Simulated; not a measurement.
Reaction (atomization): `C=C[O][AlH2]` → Al• + 2 C• + 5 H• + O•

Gas-phase electronic energies from the program, PBE0-D4/def2-TZVP geometries. CBS: MP2 limit from def2 TZ/QZ plus the TZ coupled-cluster correction, frozen cores. This one scheme is used for every species, atoms too. Functionals use def2-TZVPP. Open shells (•) are unrestricted, without spin–orbit coupling. Spin–orbit coupling would lower the free atoms: a little for Al, C, O. Each species was taken in one conformer, which may not be the lowest.

`C=C[O][AlH2]`:

Cartesian coordinates in Å:
```
C 0.340 1.812 0.601
C 0.317 0.492 0.484
O -0.346 -0.153 -0.493
Al -0.558 -1.788 -0.909
H 0.892 2.269 1.410
H -0.185 2.449 -0.101
H 0.848 -0.144 1.194
H -1.448 -2.056 -2.179
H 0.141 -2.882 -0.007
```

Problem. What is ΔE at CCSD(T)/CBS? (Estimate.)

Solution. Computed: +801.2 kcal/mol.

Problem. What do these levels give: r2SCAN0-D4, PBE-QIDH, PBE0, r2SCANh, MP2/def2-TZVPP, MP2/def2-QZVPP? (An estimate is asked.)

Solution. Computed: r2SCAN0-D4 789.4, PBE-QIDH 793.3, PBE0 795.5, r2SCANh 796.8, MP2/def2-TZVPP 794.5, MP2/def2-QZVPP 806.6 kcal/mol.

Problem. What do rigid-rotor, harmonic-oscillator terms from PBE0-D4/def2-TZVP frequencies (298.15 K, 1 bar) make of the CCSD(T)/CBS value? (An estimate is asked.)

Solution. Computed: ΔZPE = -37.7 kcal/mol, ΔH = +772.5 kcal/mol, ΔS = 900 J/(mol·K), ΔG = +708.4 kcal/mol. Open shells count their whole term as degenerate.

Largest T1 diagnostic among the species: 0.018.

Leaving LDA and LC-ωPBE aside and taking each functional with its dispersion term where it has one, the values, not all of them listed here, spread over 36.5 kcal/mol, from BHLYP-D4 to PBE-D4. LDA lies +101.0 kcal/mol from PBE without D4, its usual overbinding. From BLYP to BHLYP (50 % exact exchange), in def2-TZVPP and without D4, ΔE moves by −20.6 kcal/mol: exact exchange takes away binding that semilocal exchange gives to molecules.

For atomizations the MP2-based limit and the directly extrapolated one differ by several kJ/mol either way, and by 10 to 25 for some Ge, Se and Sn compounds, so smaller differences from it don't rank the levels.

Wall times of runs on species here (9 atoms): PBE-D4/def2-TZVPP single point, 2.8 s; PBE0-D4/def2-TZVPP single point, 3.2 s; BHLYP-D4/def2-TZVPP single point, 3.3 s; MP2/def2-QZVPP single point, 22 s; PBE0-D4/def2-TZVP relaxation, 37 s; PBE0-D4/def2-TZVP vibrational analysis, 2.1 min. They ran on 2 threads of Arm Neoverse V1. The hosts were shared, so the times are rough. The program was a development build.
